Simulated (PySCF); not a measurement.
C$_{2}$F$_{3}$, charge +1, singlet, geometry from GFN2-xTB (a state made from the parent by changing its charge); PBE/def2-SVP (PySCF).

PySCF was given this input:
```python
from pyscf import gto, scf, dft

mol = gto.Mole()
mol.atom = '''
    F     1.155346   -0.278591    1.659219
    C     0.647915   -0.219460    0.549129
    C    -0.304793    0.090071   -0.337742
    F    -0.229139    1.148363   -1.060218
    F    -1.154955   -0.783512   -0.739925
'''
mol.basis = 'def2-svp'
mol.charge = 1
mol.spin = 0
mol.verbose = 4
mol.build()

mf = dft.RKS(mol)
mf.xc = 'pbe'
mf.grids.atom_grid = (99, 590)
mf.grids.prune = None
mf.kernel()
```

**Question.** Predict the main parts of the log of this PySCF run.

**Answer.** 
```
PySCF version 2.14.0

[INPUT] verbose = 4
[INPUT] num. atoms = 5
[INPUT] num. electrons = 38
[INPUT] charge = 1
[INPUT] spin (= nelec alpha-beta = 2S) = 0
[INPUT] symmetry False subgroup None
[INPUT] Mole.unit = angstrom
[INPUT] Symbol           X                Y                Z      unit          X                Y                Z       unit  Magmom
[INPUT]  1 F      1.155346000000  -0.278591000000   1.659219000000 AA    2.183287519112  -0.526460690769   3.135469490675 Bohr   0.0
[INPUT]  2 C      0.647915000000  -0.219460000000   0.549129000000 AA    1.224381901998  -0.414719295297   1.037703417056 Bohr   0.0
[INPUT]  3 C     -0.304793000000   0.090071000000  -0.337742000000 AA   -0.575975294685   0.170209521766  -0.638239880763 Bohr   0.0
[INPUT]  4 F     -0.229139000000   1.148363000000  -1.060218000000 AA   -0.433009954457   2.170091561584  -2.003521652334 Bohr   0.0
[INPUT]  5 F     -1.154955000000  -0.783512000000  -0.739925000000 AA   -2.182548636197  -1.480623095310  -1.398255602719 Bohr   0.0

nuclear repulsion = 163.79800890504
number of shells = 30
number of NR pGTOs = 120
number of NR cGTOs = 70
basis = def2-svp
ecp = {}

******** <class 'pyscf.dft.rks.RKS'> ********
method = RKS
initial guess = minao
damping factor = 0
level_shift factor = 0
DIIS = <class 'pyscf.scf.diis.CDIIS'>
diis_start_cycle = 1
diis_space = 8
diis_damp = 0
SCF conv_tol = 1e-09
SCF conv_tol_grad = None
SCF max_cycles = 50
direct_scf = True
direct_scf_tol = 1e-13
XC library pyscf.dft.libxc version 7.1.2
    S. Lehtola, C. Steigemann, M. J. T. Oliveira, and M. A. L. Marques,  SoftwareX 7, 1–5 (2018)
XC functionals = pbe
    J. P. Perdew, K. Burke, and M. Ernzerhof,  Phys. Rev. Lett. 77, 3865 (1996)
    J. P. Perdew, K. Burke, and M. Ernzerhof,  Phys. Rev. Lett. 78, 1396 (1997)
    J. P. Perdew, K. Burke, and M. Ernzerhof,  Phys. Rev. Lett. 77, 3865 (1996)
    J. P. Perdew, K. Burke, and M. Ernzerhof,  Phys. Rev. Lett. 78, 1396 (1997)
radial grids:
    Treutler-Ahlrichs [JCP 102, 346 (1995); DOI:10.1063/1.469408] (M4) radial grids

becke partition: Becke, JCP 88, 2547 (1988); DOI:10.1063/1.454033
pruning grids: None
grids dens level: 3
symmetrized grids: False
atomic radii adjust function: <function treutler_atomic_radii_adjust>
User specified grid scheme (99, 590)
small_rho_cutoff = 0
Set gradient conv threshold to 3.16228e-05
Initial guess from minao.
tot grids = 292056
init E= -375.853413458369
  HOMO = -0.235929346674363  LUMO = -0.163778791388288  gap/eV = 1.96332
cycle= 1 E= -374.457741126817  delta_E=  1.4  |g|= 0.77  |ddm|= 2.81
  HOMO = -0.575186377878259  LUMO = -0.538344501298128  gap/eV = 1.00252
cycle= 2 E= -372.511866812695  delta_E= 1.95  |g|=  3.1  |ddm|=  2.6
  HOMO = -0.5388048299565  LUMO = -0.474493512935525  gap/eV = 1.75000
cycle= 3 E= -374.473574994165  delta_E= -1.96  |g|= 0.68  |ddm|= 2.42
  HOMO = -0.533569156497442  LUMO = -0.493085252265616  gap/eV = 1.10162
cycle= 4 E= -374.564543405572  delta_E= -0.091  |g|= 0.263  |ddm|= 0.862
  HOMO = -0.52445808146493  LUMO = -0.481533892922462  gap/eV = 1.16803
cycle= 5 E= -374.580093079509  delta_E= -0.0155  |g|= 0.037  |ddm|= 0.246
  HOMO = -0.526398910863452  LUMO = -0.482638304785279  gap/eV = 1.19079
cycle= 6 E= -374.580277105355  delta_E= -0.000184  |g|= 0.0182  |ddm|= 0.0381
  HOMO = -0.526296437779705  LUMO = -0.482882529623101  gap/eV = 1.18135
cycle= 7 E= -374.580330867929  delta_E= -5.38e-05  |g|= 0.00759  |ddm|= 0.0213
  HOMO = -0.52560030747079  LUMO = -0.481941075875436  gap/eV = 1.18803
cycle= 8 E= -374.580346643899  delta_E= -1.58e-05  |g|= 0.000776  |ddm|= 0.00888
  HOMO = -0.52573961068687  LUMO = -0.482092777722377  gap/eV = 1.18769
cycle= 9 E= -374.580346809108  delta_E= -1.65e-07  |g|= 0.000149  |ddm|= 0.000933
  HOMO = -0.52573347074477  LUMO = -0.482088374356189  gap/eV = 1.18764
cycle= 10 E= -374.580346814293  delta_E= -5.19e-09  |g|= 2.33e-05  |ddm|= 0.000175
  HOMO = -0.525733014651004  LUMO = -0.482087863510302  gap/eV = 1.18765
cycle= 11 E= -374.580346814449  delta_E= -1.55e-10  |g|= 5.63e-06  |ddm|= 3.04e-05
  HOMO = -0.525733103566261  LUMO = -0.48208757119224  gap/eV = 1.18766
Extra cycle  E= -374.580346814416  delta_E= 3.27e-11  |g|= 1.46e-05  |ddm|= 1.68e-05
converged SCF energy = -374.580346814416
```
